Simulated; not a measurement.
These are the eigenvalues of the occupied orbitals of an atom or ion with whole-number occupations (eV). Calculated with a radial shooting solver on a logarithmic mesh with Libxc functionals: Dirac Kohn-Sham, HCTH/407, spin-unpolarised, spherical densities, finite nucleus; Fermi nuclear charge, rms radius of each element as measured or else 0.836 A^(1/3) + 0.57 fm.

| orbital | eigenvalue |
|---|---|
| 1s1/2 | -112610.4 |
| 2s1/2 | -20966.68 |
| 2p1/2 | -20235.83 |
| 2p3/2 | -16611.64 |
| 3s1/2 | -5281.141 |
| 3p1/2 | -4943.764 |
| 3p3/2 | -4110.765 |
| 3d3/2 | -3565.909 |
| 3d5/2 | -3395.559 |
| 4s1/2 | -1341.915 |
| 4p1/2 | -1189.410 |
| 4p3/2 | -973.0873 |
| 4d3/2 | -727.1531 |
| 4d5/2 | -687.1503 |
| 4f5/2 | -363.6596 |
| 4f7/2 | -353.3221 |
| 5s1/2 | -301.4329 |
| 5p1/2 | -242.5376 |
| 5p3/2 | -192.0322 |
| 5d3/2 | -105.3521 |
| 5d5/2 | -97.8782 |
| 6s1/2 | -53.0072 |
| 6p1/2 | -36.0470 |
| 6p3/2 | -27.6931 |
| 5f5/2 | -10.2449 |
| 7s1/2 | -9.6777 |

Which element is it, and in what charge state? The configuration may be excited. Open shells, if any, fill j = l - 1/2 first.

Answer. Z = 91, protactinium, charge +1: Pa+ in [Rn] 5f2 7s2. The list shows which subshells hold electrons but not how many an open one holds; the 1s level, -4138.4 hartree, gives Z - s = 91.0 by -(Z - s)^2/2, which with screening and relativity narrows Z to a few neighbours, and the depths of the outer levels then fix element, charge and occupations together.

Time and hardware: the run behind this took 0.19 s (wall time) on one thread (processor not recorded).
